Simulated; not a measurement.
Isomers of C$_{2}$H$_{6}$BFSi, relaxed with PBE0-D4/def2-TZVP; electronic energies, one conformer each and not always the lowest. Functionals use def2-TZVPP; CBS adds triple-zeta CCSD(T) − MP2 to the MP2 limit of def2-TZVPP and def2-QZVPP.

Q: Order them by energy at frozen-core CCSD(T)/CBS, lowest first. (An estimate is asked.)
A. `C[C@H]1B[Si@@H]1F`
B. `B[C@@H]1C[Si@@H]1F`
C. `CC1[SiH2]B1F`
D. `B[Si@@H]1C[C@H]1F`
E. `C=C(F)B[SiH3]`
F. `B/C=C(\F)[SiH3]`
G. `FB1CC1[SiH3]`

A: B (0.0 kcal/mol), G (7.4 kcal/mol), C (17.5 kcal/mol), A (18.6 kcal/mol), F (46.6 kcal/mol), E (48.7 kcal/mol), D (67.1 kcal/mol).

Q: How do HF/CBS(def2), B3LYP, ωB97M-V, PBE0-D4 place them (kcal/mol, against `B[C@@H]1C[Si@@H]1F`)? (An estimate is asked.)

A: the program gave:
| isomer | HF/CBS(def2) | B3LYP | ωB97M-V | PBE0-D4 |
| --- | --- | --- | --- | --- |
| `B/C=C(\F)[SiH3]` | 37.4 | 40.5 | 46.2 | 46.9 |
| `FB1CC1[SiH3]` | 3.5 | 4.9 | 6.1 | 5.3 |
| `B[Si@@H]1C[C@H]1F` | 69.5 | 62.6 | 66.8 | 62.4 |
| `C=C(F)B[SiH3]` | 41.2 | 42.6 | 49.1 | 47.9 |
| `CC1[SiH2]B1F` | 20.1 | 14.8 | 17.5 | 14.0 |
| `C[C@H]1B[Si@@H]1F` | 26.4 | 16.8 | 19.9 | 17.7 |

B3LYP here is the variant with VWN-RPA as its local correlation; programs differ in this.

Wall times of runs on species here (11 atoms): B97M-V/def2-TZVPP single point, 2.5 s; wB97M-V/def2-TZVPP single point (7 runs), 3.4 to 17 s each; PBE0-D4/def2-TZVP relaxation (7 runs), 10 to 75 s each; CCSD(T)/def2-TZVPP single point (7 runs), 33 s to 3.3 min each. They ran on 4 threads of various AMD EPYC, Arm Neoverse and Intel Xeon processors. The hosts were shared, and the program was a development build.
